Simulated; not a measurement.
Problem. Rg, 111 electrons, occupied as [Rn] 5f14 6d10 7s1 (a chosen configuration; the ground configuration is not known). Method: Dirac Kohn-Sham, BP86, spin-unpolarised, spherical densities, point nucleus; computed with a radial shooting solver on a logarithmic mesh with Libxc functionals. Some entries of the table are withheld. Estimate them.

orbital  occ.  eigenvalue (hartree)  <r> (bohr)  r(max) (bohr)
1s1/2       2             -6915.444    0.009897       0.005326
2s1/2       2             -1398.922     0.04069        0.03499
2p1/2       2             -1354.140     0.03180        0.02306
2p3/2       4             -973.4430     0.04508        0.03495
3s1/2       2             -373.2334      0.1080         0.1009
3p1/2       2             -353.4821      0.1002        0.09211
3p3/2       4             -261.5889      0.1239         0.1152
3d3/2       4             -233.9196      0.1056        0.08714
3d5/2       6             -218.1453      0.1121        0.09277
4s1/2       2             -105.7550      0.2320         0.2236
4p1/2       2             -96.52153      0.2282         0.2186
4p3/2       4             -70.45199      0.2716         0.2609
4d3/2       4             -57.04277      0.2631         0.2469
4d5/2       6             -52.82135      0.2746         0.2578
4f5/2       6             -35.21553         (1)            (2)
4f7/2       8             -33.97907         (3)            (4)
5s1/2       2             -26.96168      0.4603         0.4465
5p1/2       2             -22.94760         (5)         0.4521
5p3/2       4             -15.55300         (6)         0.5321
5d3/2       4                   (7)      0.5889         0.5509
5d5/2       6                   (8)      0.6148         0.5735
6s1/2       2              -4.64693      0.9497         0.8903
6p1/2       2              -3.25102       1.022         0.9401
5f5/2       6                   (9)      0.7236         0.6213
5f7/2       8                  (10)      0.7415         0.6341
6p3/2       4              -1.77241       1.267          1.139
7s1/2       1              -0.32006       2.553          2.148
6d3/2       4              -0.30368       1.763          1.397
6d5/2       6              -0.20382       1.945          1.493
7p1/2       0              -0.09067       3.481          2.689

Solution. 
(1) 4f5/2 <r> (bohr): 0.2540
(2) 4f5/2 r(max) (bohr): 0.2110
(3) 4f7/2 <r> (bohr): 0.2594
(4) 4f7/2 r(max) (bohr): 0.2156
(5) 5p1/2 <r> (bohr): 0.4695
(6) 5p3/2 <r> (bohr): 0.5553
(7) 5d3/2 eigenvalue (hartree): -9.97862
(8) 5d5/2 eigenvalue (hartree): -8.93397
(9) 5f5/2 eigenvalue (hartree): -2.40691
(10) 5f7/2 eigenvalue (hartree): -2.19315

The calculation behind this took 0.29 s of wall time on one thread (processor not recorded).
